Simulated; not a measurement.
Steps of a relaxation of `C[S][Ti]([Cl])([Cl])[Cl]` with RKS PBE0-D4/def2-TZVP.

```sh
$ dft run in.yaml --threads 8 --pin off --events-out ev --progress --plain --max-ram 18278MiB
```

```yaml
crystal:
  periodic: [false, false, false]
  atoms:
    - {symbol: C, position_ang: [0.077954, -1.396183, 0.786901]}
    - {symbol: S, position_ang: [1.323814, -0.476667, -0.209830]}
    - {symbol: Ti, position_ang: [0.065889, 1.296490, -0.784184]}
    - {symbol: Cl, position_ang: [-1.677842, 0.511514, -1.855143]}
    - {symbol: Cl, position_ang: [1.361867, 2.552242, -1.999010]}
    - {symbol: Cl, position_ang: [-0.592017, 2.233609, 1.084823]}
    - {symbol: H, position_ang: [-0.255027, -0.782876, 1.646229]}
    - {symbol: H, position_ang: [-0.790488, -1.670133, 0.157374]}
    - {symbol: H, position_ang: [0.574351, -2.314195, 1.155839]}
basis:
  gaussian: {orbitals: def2-TZVP}
hamiltonian: {xc: pbe0, dispersion: d4}
relax: {f_tol: 0.005, max_steps: 150}
```

Positions (Å) and forces (eV/Å) along the path, 6 of 6 steps:

```xyz
9
step=1 energy=-72590.5648 eV
C     0.078   -1.396    0.787   -0.166   -0.080    0.106
S     1.324   -0.477   -0.210   -0.402   -0.004    0.149
Ti    0.066    1.296   -0.784    0.035   -0.160    0.081
Cl   -1.678    0.512   -1.855    0.136    0.092    0.073
Cl    1.362    2.552   -1.999   -0.093   -0.087    0.086
Cl   -0.592    2.234    1.085    0.047   -0.046   -0.167
H    -0.255   -0.783    1.646    0.196   -0.329   -0.446
H    -0.790   -1.670    0.157    0.474    0.132    0.324
H     0.574   -2.314    1.156   -0.229    0.483   -0.206
9
step=2 energy=-72590.5882 eV
C     0.077   -1.394    0.786    0.019    0.010   -0.014
S     1.312   -0.475   -0.206   -0.130   -0.088    0.100
Ti    0.063    1.285   -0.777    0.000   -0.011    0.007
Cl   -1.674    0.524   -1.854   -0.007    0.010   -0.009
Cl    1.357    2.534   -1.987    0.004    0.000   -0.002
Cl   -0.594    2.240    1.072   -0.004    0.015   -0.002
H    -0.250   -0.793    1.639    0.055   -0.096   -0.124
H    -0.780   -1.670    0.165    0.134    0.034    0.093
H     0.577   -2.298    1.144   -0.071    0.127   -0.050
9
step=3 energy=-72590.5908 eV
C     0.080   -1.400    0.789    0.052    0.042   -0.044
S     1.300   -0.476   -0.202   -0.032   -0.028    0.029
Ti    0.060    1.289   -0.777   -0.008    0.010   -0.003
Cl   -1.679    0.539   -1.863    0.000    0.003    0.003
Cl    1.361    2.531   -1.986    0.005   -0.006    0.002
Cl   -0.597    2.257    1.065   -0.002    0.000   -0.004
H    -0.246   -0.807    1.641   -0.006    0.004    0.017
H    -0.774   -1.680    0.173   -0.015   -0.010   -0.006
H     0.584   -2.299    1.142    0.007   -0.015    0.006
9
step=4 energy=-72590.5910 eV
C     0.082   -1.402    0.789    0.020    0.015   -0.016
S     1.296   -0.474   -0.201   -0.007   -0.004    0.005
Ti    0.057    1.292   -0.778   -0.004    0.004   -0.001
Cl   -1.683    0.546   -1.863    0.001    0.000   -0.001
Cl    1.368    2.525   -1.985    0.001   -0.001    0.000
Cl   -0.603    2.262    1.062    0.001    0.000    0.000
H    -0.245   -0.812    1.644   -0.005    0.001    0.010
H    -0.773   -1.684    0.175   -0.010   -0.006   -0.002
H     0.589   -2.300    1.141    0.002   -0.010    0.005
9
step=5 energy=-72590.5910 eV
C     0.083   -1.403    0.789   -0.010   -0.005    0.007
S     1.293   -0.471   -0.200    0.000   -0.009    0.005
Ti    0.056    1.295   -0.779   -0.002   -0.002    0.002
Cl   -1.683    0.548   -1.865   -0.003    0.001   -0.001
Cl    1.370    2.525   -1.987    0.001    0.001   -0.001
Cl   -0.603    2.265    1.060   -0.002    0.003    0.000
H    -0.245   -0.817    1.646    0.005    0.008    0.000
H    -0.773   -1.687    0.179    0.002    0.003   -0.009
H     0.591   -2.302    1.140    0.009    0.000   -0.003
9
step=6 energy=-72590.5910 eV
C     0.082   -1.404    0.790    0.000    0.001   -0.001
S     1.293   -0.472   -0.200    0.000    0.000    0.000
Ti    0.056    1.294   -0.779    0.000    0.000    0.000
Cl   -1.684    0.549   -1.865    0.000    0.000    0.000
Cl    1.370    2.524   -1.986    0.000    0.000    0.000
Cl   -0.604    2.266    1.060    0.000    0.000    0.000
H    -0.244   -0.816    1.646    0.000    0.000    0.000
H    -0.773   -1.687    0.178    0.000    0.000    0.000
H     0.591   -2.302    1.139    0.000    0.000    0.000
```

Hardware: 8 threads of an Arm Neoverse V2 on a shared host. Wall time 28 s, peak host memory 1.1 GiB.
